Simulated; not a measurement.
Geometry (Å), basis def2-TZVP:
```xyz
4

Se    -0.47601     0.32932     0.13064
F     -1.15794    -1.41958     0.18987
F      0.61245     1.66067    -0.62373
F      1.04655    -0.50033     0.30170
```

Output of a run of the program:

```
WARN dft: RAYON_NUM_THREADS=1 ignored (pool sized by the plan → 1); use --threads N
Functional definition: B3LYP
integrals: 0.05 GiB planned
877 factors; their error is unknown
mean field: 0.74 GiB planned
mean field evaluation 1: about -73495.9441 eV, gradient 4.7e1 eV
mean field evaluation 2: about -73458.8193 eV, gradient 1.2e2 eV
mean field evaluation 4: about -73502.6871 eV, gradient 8.7e0 eV
mean field evaluation 8: about -73503.2494 eV, gradient 2.6e-1 eV
mean field evaluation 16: about -73503.2495 eV, gradient 1.2e-4 eV
mean field -73503.24953668 eV, -2701.1945981810 hartree, gradient 3.2e-5 eV, S^2 0.753334; 0 other end points of the search recorded, 0 dependent functions left out
the calculation of the forces begins
reference -73503.24969952 eV, -2701.1946041652 hartree; 31, 30 occupied and 110, 111 virtual orbitals, 877 factors
relax step   1: F+E_penalty+E_count = -73503.33766659 eV  Δ(F+E_penalty+E_count) = +0.000e0 eV  max|allowed force component| = 1.515e0 eV/Å  Δτ_max = 0.0000 Å  (32 SCF iters, accepted)
these checks for a lower state are left out or cut short: starts, cluster_reference, orbital_swaps, neighbouring_geometries, increment
integrals: 0.05 GiB planned
877 factors; their error is unknown
mean field: 0.74 GiB planned
mean field -73503.39472457 eV, -2701.1999337377 hartree, gradient 2.4e-5 eV, S^2 0.753262; 0 other end points of the search recorded, 0 dependent functions left out
the calculation of the forces begins
reference -73503.39488656 eV, -2701.1999396907 hartree; 31, 30 occupied and 110, 111 virtual orbitals, 877 factors
relax step   2: F+E_penalty+E_count = -73503.48268060 eV  Δ(F+E_penalty+E_count) = -1.450e-1 eV  max|allowed force component| = 5.456e-1 eV/Å  Δτ_max = 0.0816 Å  (39 SCF iters, accepted)
these checks for a lower state are left out or cut short: starts, cluster_reference, orbital_swaps, neighbouring_geometries, increment
integrals: 0.05 GiB planned
877 factors; their error is unknown
mean field: 0.74 GiB planned
mean field evaluation 32: about -73503.4195 eV, gradient 1.8e-5 eV
mean field -73503.41949143 eV, -2701.2008439031 hartree, gradient 1.8e-5 eV, S^2 0.753254; 0 other end points of the search recorded, 0 dependent functions left out
the calculation of the forces begins
reference -73503.41965259 eV, -2701.2008498253 hartree; 31, 30 occupied and 110, 111 virtual orbitals, 877 factors
relax step   3: F+E_penalty+E_count = -73503.50765807 eV  Δ(F+E_penalty+E_count) = -2.498e-2 eV  max|allowed force component| = 1.219e-1 eV/Å  Δτ_max = 0.0334 Å  (35 SCF iters, accepted)
these checks for a lower state are left out or cut short: starts, cluster_reference, orbital_swaps, neighbouring_geometries, increment
integrals: 0.05 GiB planned
877 factors; their error is unknown
mean field: 0.74 GiB planned
mean field -73503.42688185 eV, -2701.2011154960 hartree, gradient 2.4e-5 eV, S^2 0.753380; 0 other end points of the search recorded, 0 dependent functions left out
the calculation of the forces begins
reference -73503.42704534 eV, -2701.2011215040 hartree; 31, 30 occupied and 110, 111 virtual orbitals, 877 factors
relax step   4: F+E_penalty+E_count = -73503.51506299 eV  Δ(F+E_penalty+E_count) = -7.405e-3 eV  max|allowed force component| = 2.053e-2 eV/Å  Δτ_max = 0.1763 Å  (39 SCF iters, accepted)
these checks for a lower state are left out or cut short: starts, cluster_reference, orbital_swaps, neighbouring_geometries, increment
integrals: 0.05 GiB planned
877 factors; their error is unknown
mean field: 0.74 GiB planned
mean field -73503.42726975 eV, -2701.2011297508 hartree, gradient 2.5e-5 eV, S^2 0.753353; 0 other end points of the search recorded, 0 dependent functions left out
the calculation of the forces begins
reference -73503.42743151 eV, -2701.2011356956 hartree; 31, 30 occupied and 110, 111 virtual orbitals, 877 factors
relax step   5: F+E_penalty+E_count = -73503.51545665 eV  Δ(F+E_penalty+E_count) = -3.937e-4 eV  max|allowed force component| = 1.339e-1 eV/Å  Δτ_max = 0.0618 Å  (34 SCF iters, accepted)
these checks for a lower state are left out or cut short: starts, cluster_reference, orbital_swaps, neighbouring_geometries, increment
integrals: 0.05 GiB planned
877 factors; their error is unknown
mean field: 0.74 GiB planned
mean field -73503.42780063 eV, -2701.2011492604 hartree, gradient 2.2e-5 eV, S^2 0.753339; 0 other end points of the search recorded, 0 dependent functions left out
the calculation of the forces begins
reference -73503.42796200 eV, -2701.2011551907 hartree; 31, 30 occupied and 110, 111 virtual orbitals, 877 factors
relax step   6: F+E_penalty+E_count = -73503.51600749 eV  Δ(F+E_penalty+E_count) = -5.508e-4 eV  max|allowed force component| = 1.280e-2 eV/Å  Δτ_max = 0.0166 Å  (36 SCF iters, accepted)
these checks for a lower state are left out or cut short: starts, cluster_reference, orbital_swaps, neighbouring_geometries, increment
integrals: 0.05 GiB planned
877 factors; their error is unknown
mean field: 0.74 GiB planned
mean field -73503.42783045 eV, -2701.2011503562 hartree, gradient 2.0e-5 eV, S^2 0.753340; 0 other end points of the search recorded, 0 dependent functions left out
the calculation of the forces begins
reference -73503.42799178 eV, -2701.2011562851 hartree; 31, 30 occupied and 110, 111 virtual orbitals, 877 factors
relax step   7: F+E_penalty+E_count = -73503.51602558 eV  Δ(F+E_penalty+E_count) = -1.809e-5 eV  max|allowed force component| = 1.430e-3 eV/Å  Δτ_max = 0.0014 Å  (35 SCF iters, accepted)
integrals: 0.05 GiB planned
877 factors; their error is unknown
mean field: 0.74 GiB planned
mean field evaluation 64: about -73503.0767 eV, gradient 1.0e-4 eV
mean field -73503.42783045 eV, -2701.2011503562 hartree, gradient 2.0e-5 eV, S^2 0.753340; 1 other end points of the search recorded, 0 dependent functions left out
the calculation of the forces begins
reference -73503.42799178 eV, -2701.2011562851 hartree; 31, 30 occupied and 110, 111 virtual orbitals, 877 factors
Total energy: -73503.51618692 eV, -2701.2043973965 hartree
Atom 0 at    -0.420111     0.256297    -0.024084 Å, force     0.001430    -0.000679     0.000557 eV/Å
Atom 1 at    -1.192836    -1.361216     0.254170 Å, force    -0.000573    -0.000965     0.000119 eV/Å
Atom 2 at     0.560006     1.688815    -0.551474 Å, force     0.000519     0.000925    -0.000380 eV/Å
Atom 3 at     1.078001    -0.513810     0.319871 Å, force    -0.001376     0.000719    -0.000295 eV/Å
Dipole moment:    -0.276583     0.161523     0.009738 e Å
```

**Question.** Write an input that produces this run.

**Answer.** One answer among several that fit: 
Input:
```yaml
crystal:
  periodic: [false, false, false]
  atoms:
    - {symbol: Se, position_ang: [-0.47600965, 0.32931885, 0.13063875]}
    - {symbol: F, position_ang: [-1.15793650, -1.41958009, 0.18986574]}
    - {symbol: F, position_ang: [0.61245300, 1.66067168, -0.62372545]}
    - {symbol: F, position_ang: [1.04655258, -0.50032505, 0.30170411]}
basis:
  gaussian:
    orbitals: def2-TZVP
hamiltonian:
  xc: b3lyp
  dispersion: d3bj
magnetization: {spin_polarized: true, initial_magnetization: 1}
relax: {f_tol: 0.002, max_steps: 150}
```
